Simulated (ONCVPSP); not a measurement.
## Logarithmic derivatives: scandium (Sc), ONCV

Sc (Z = 21), optimised norm-conserving Vanderbilt (ONCV), made with ONCVPSP 4.0.1 (PBE, scalar-relativistic). Core [Ne], reference 3s2 3p6 3d1 4s1 (charge +1). Waves: 3s+4s: rc 2.05 bohr, ncon 4, nbas 8, qcut 4.5 1/bohr, 2 projectors; 3p: rc 1.75 bohr, ncon 3, nbas 8, qcut 7 1/bohr, 2 projectors, debl 0.5 Ha; 3d: rc 2.85 bohr, ncon 4, nbas 8, qcut 5.2 1/bohr, 2 projectors, debl 4 Ha; f scattering state at 0.15 Ha: rc 2.65 bohr, ncon 4, nbas 9, qcut 4.3 1/bohr, 2 projectors, debl 2 Ha. Local part: polynomial inside 1.35 bohr (lpopt 5, dvloc0 3 Ha). Core correction: none.

In the p channel the program set the typed energies aside and used -1.493, 0.250 Ha.

The phase is arctan(r·R′/R) of the radial function R(r), unwrapped; energies in Ha, scanned from -4 to 5 Ha. A pole is an energy at which the radial function vanishes at the test radius. The pseudo phase is shifted by a multiple of π to meet the all-electron one at the reference energy, and phase errors are pseudo minus all-electron; the curves can meet again beyond the range given. Levels narrower than the energy grid can be missing from the lists of poles.

```tsv
channel	radius (bohr)	reference energy (Ha)	poles, all-electron	poles, pseudo	unbroken range about the reference energy with phases within 0.05 rad	phase error 1 Ha above the reference energy (rad)
s	2.08	-0.36	-2.15, 2.93	-2.15, 2.65	below 3.3	-0.007
p	1.78	-1.49	-1.00	-1.00	the whole range	-0.000
d	2.89	-0.37	-0.25, 1.64, 4.84	-0.25, 2.15	below 0.0	+0.447
f	2.69	0.15	1.78, 4.92	1.78, 4.95	the whole range	-0.000
```

Phases in the d channel:

| E (Ha) | all-electron | pseudo |
| --- | --- | --- |
| -3.98 | 1.427 | 1.424 |
| -3.50 | 1.415 | 1.412 |
| -3.02 | 1.400 | 1.396 |
| -2.54 | 1.379 | 1.375 |
| -2.06 | 1.350 | 1.345 |
| -1.58 | 1.304 | 1.296 |
| -1.10 | 1.209 | 1.199 |
| -0.62 | 0.762 | 0.748 |
| -0.14 | -1.763 | -1.755 |
| 0.34 | -2.990 | -2.566 |
| 0.82 | -4.397 | -4.130 |
| 1.30 | -4.630 | -4.500 |
| 1.78 | -4.744 | -4.636 |
| 2.26 | -4.870 | -4.737 |
| 2.74 | -5.311 | -4.939 |
| 3.22 | -7.405 | -7.295 |
| 3.70 | -7.699 | -7.699 |
| 4.18 | -7.787 | -7.777 |
| 4.66 | -7.838 | -7.816 |

The ONCVPSP run behind this took 7.3 s of wall time on one thread (processor not recorded).
